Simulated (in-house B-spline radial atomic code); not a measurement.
Radial electron density of neutral lawrencium, [Rn] 5f14 7s2 7p1. Computed with an all-electron radial atomic-structure program (B-spline basis): scalar-relativistic (X2C) r2SCAN0, spin-polarised, spherical fractional occupations, Fermi nucleus of rms radius 5.94651 fm.

Caution: exact exchange at fractional occupations of open shells leaves self-interaction of up to several eV.

One-electron X2C: radii and densities carry no picture-change correction, so inner-shell <1/r> comes out high (for 1s by about 2 % at Z = 33, 5 % at 54, 10 % at 75, 30 % at 118) and <r> low.

Columns: r (bohr), 4πr²n(r) (electrons per bohr), bar.

```
0.000194    13.37 ###
0.000248    17.73 ####
0.000316    23.11 #####
0.000403    29.81 ######
0.000514     38.1 ########
0.000656    48.24 ##########
0.000837    60.45 #############
 0.00107    74.98 ################
 0.00136    91.23 ###################
 0.00174    109.6 #######################
 0.00222    128.6 ###########################
 0.00283    146.7 ###############################
 0.00361    161.8 ##################################
  0.0046      171 ####################################
 0.00587    171.9 ####################################
 0.00749    163.7 ##################################
 0.00956    149.2 ###############################
  0.0122      136 #############################
  0.0156    134.9 ############################
  0.0198    152.8 ################################
  0.0253      185 #######################################
  0.0323    208.9 ############################################
  0.0412    202.4 ###########################################
  0.0525    174.1 #####################################
   0.067    165.4 ###################################
  0.0855    193.1 #########################################
   0.109    203.6 ###########################################
   0.139    161.8 ##################################
   0.178    133.6 ############################
   0.226      153 ################################
   0.289    138.7 #############################
   0.369    81.24 #################
    0.47    56.96 ############
     0.6    57.01 ############
   0.765    44.43 #########
   0.976    28.49 ######
    1.25    17.36 ####
    1.59    9.106 ##
    2.03    3.725 #
    2.59    1.596 
     3.3    1.019 
    4.21   0.6739 
    5.37   0.3516 
    6.85   0.1371 
    8.74  0.03806 
    11.1  0.00717 
    14.2 0.0007161 
    18.1 3.599e-05
```

On this grid the curve has 5 maxima, near 0.00587, 0.0323, 0.109, 0.226, 0.6 bohr.

The 7s down radial function P(r) = rR(r), positive near the nucleus:

```
r (bohr)         P
0.000194   0.01961
0.000316   0.02573
0.000514   0.03291
0.000837   0.04115
 0.00136   0.04981
 0.00222   0.05737
 0.00361   0.06012
 0.00587   0.05188
 0.00956   0.02464
  0.0156  -0.02368
  0.0253  -0.06841
  0.0412  -0.04837
  0.0855   0.09745
   0.139  -0.01096
   0.226   -0.1259
   0.369    0.1452
     0.6   0.01973
   0.976   -0.2929
    1.59    0.1538
    2.59    0.6127
    4.21    0.4531
    6.85    0.1105
    11.1  0.006524
```

Cost: the calculation behind this needed 0.79 s of wall time on one thread (processor not recorded).
